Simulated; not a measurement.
Input (B2PLYP/def2-TZVPD):

Input:
```yaml
crystal:
  periodic: [false, false, false]
  atoms:
    - {symbol: F, position_ang: [-0.00000000, -0.00000000, -1.93506175]}
    - {symbol: Hg, position_ang: [0.00000000, 0.00000000, 0.00000000]}
    - {symbol: F, position_ang: [0.00000000, 0.00000000, 1.93506175]}
basis:
  gaussian:
    orbitals: def2-TZVPD
hamiltonian:
  xc: {name: B2PLYP}
total_charge: 1
magnetization: {spin_polarized: true, initial_magnetization: 1}
correlation: {electrons: outside_noble_gas}
```

Output:

```
Functional definition: B2PLYP
integrals: 0.11 GiB planned
903 factors; integrals over basis functions are off by at most 7.0e-4 eV
mean field: 0.65 GiB planned
mean field evaluation 1: about -9562.7410 eV, gradient 8.0e1 eV
mean field evaluation 2: about -9562.8772 eV, gradient 7.9e1 eV
mean field evaluation 4: about -9581.5247 eV, gradient 1.0e1 eV
mean field evaluation 8: about -9582.2258 eV, gradient 9.3e-1 eV
mean field evaluation 16: about -9582.2796 eV, gradient 8.6e-3 eV
mean field evaluation 32: about -9582.5737 eV, gradient 1.4e-1 eV
mean field evaluation 64: about -9582.3312 eV, gradient 1.3e0 eV
mean field evaluation 96: about -9554.9941 eV, gradient 1.2e1 eV
mean field evaluation 128: about -9582.6547 eV, gradient 3.3e0 eV
mean field -9583.33975941 eV, -352.1812403373 hartree, gradient 2.9e-6 eV, S^2 0.755961; 6 other end points of the search recorded, 0 dependent functions left out
6 core orbitals not correlated
reference -9583.33990322 eV, -352.1812456221 hartree; 13, 12 occupied and 107, 108 virtual orbitals, 903 factors
second order -25.60858750 eV of doubles, -0.00000000 eV of singles
Total energy: -9590.25422184 eV, -352.4353421449 hartree
```

This state (charge 1, doublet) is run at the relaxed geometry of the species with charge 0 and multiplicity 1.
